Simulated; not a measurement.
Problem. All-electron atom: Po I in [Hg] 6p4. Calculated with a radial shooting solver on a logarithmic mesh with Libxc functionals: Dirac Kohn-Sham, exchange-only LDA, spin-unpolarised, spherical densities, point nucleus; open shells fill j = l - 1/2 first.

Spin-orbit splittings of the eigenvalues, e(l+1/2) - e(l-1/2), with zeta = 2 splitting/(2l+1) and mean radii in bohr:

shell  occ.  splitting (eV)  zeta (eV)  <r> j=l-1/2  <r> j=l+1/2
2p        6            2454       1636      0.05293      0.06210
3p        6               ?          ?       0.1588       0.1755
3d       10           116.5      46.59       0.1521       0.1572
4p        6           137.0      91.35       0.3705       0.4057
4d       10           25.56      10.22       0.4082       0.4193
4f       14           5.978      1.708       0.4263       0.4324
5p        6           27.37      18.25       0.8588       0.9476
5d       10           3.446      1.378        1.156        1.198
6p        4           2.345      1.563        2.583        3.042

Estimate the 3p splitting.

Solution. 551.3 eV (zeta = 367.5 eV).

Time and hardware: the run behind this needed 0.2 s of wall time on one thread (processor not recorded).
